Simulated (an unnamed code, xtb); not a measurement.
## Ranking isomers of CHCl2FSi

6 gas-phase structures of CHCl2FSi, found in a search over its isomers (lower ones may exist). Each was relaxed with GFN2-xTB; where two conformers were screened, the lower at r2SCAN-D4/def2-SVP//GFN2-xTB is listed:

A. `F[SiH]=C(Cl)Cl`, a singlet
B. `F/[Si](Cl)=C\Cl`, a singlet
C. `FC=[Si](Cl)Cl`, a singlet
D. `F[Si]C(Cl)Cl`, a singlet
E. `F[C@H](Cl)[Si]Cl`, a singlet
F. `F/[Si](Cl)=C/Cl`, a singlet

Problem. Estimate their order in r2SCAN-D4/def2-SVP//GFN2-xTB energy at these geometries, lowest first.

Solution. Calculated order at r2SCAN-D4/def2-SVP//GFN2-xTB: B (0.000), F (0.015), C (0.530), D (0.878), E (1.168), A (1.519) eV. Less than 1 kcal/mol parts B and F, so the order within that pair means little.

Energies above the lowest of each column, in eV; the last columns are at r2SCAN-D4/def2-SVP geometries and were run for some of them only (a dash: not run or not comparable):

```
structure  GFN2-xTB  HF/STO-3G  r2SCAN-D4/def2-SVP//GFN2-xTB  r2SCAN-D4/def2-SVP  CCSD(T)/def2-SVP + ΔMP2/def2-TZVPP
        B     0.039      1.603                         0.000               0.000                               0.000
        F     0.000      1.673                         0.015               0.006                               0.001
        C     0.465      0.967                         0.530               0.534                               0.774
        D     0.754      0.864                         0.878                   –                                   –
        E     1.143      0.000                         1.168                   –                                   –
        A     1.005      3.045                         1.519                   –                                   –
```

CCSD(T)/def2-SVP + ΔMP2/def2-TZVPP puts B lowest of those it was run on, with F within 1 kcal/mol; HF/STO-3G picks E. Some further structures that were screened fall inside this span and aren't listed. Flexible structures stand in one conformer each, not always the lowest. Frequencies (r2SCAN-D4/def2-SVP) were run for B, C, F alone. The ΔMP2 step shifts differences by up to 0.175 eV, which makes them less sure. ΔMP2 is the change of the MP2 energy from the smaller to the larger basis.

Over these structures GFN2-xTB departs from r2SCAN-D4/def2-SVP//GFN2-xTB by 0.134 eV on average once a common shift is removed. The r2SCAN-D4/def2-SVP//GFN2-xTB energy: about 1.3 s on a shared host (unnamed code).

Hardware used for the timed runs behind this: one thread of Intel Xeon 6975P-C (Granite Rapids). The machines were shared with other jobs. The unnamed code was a development build.
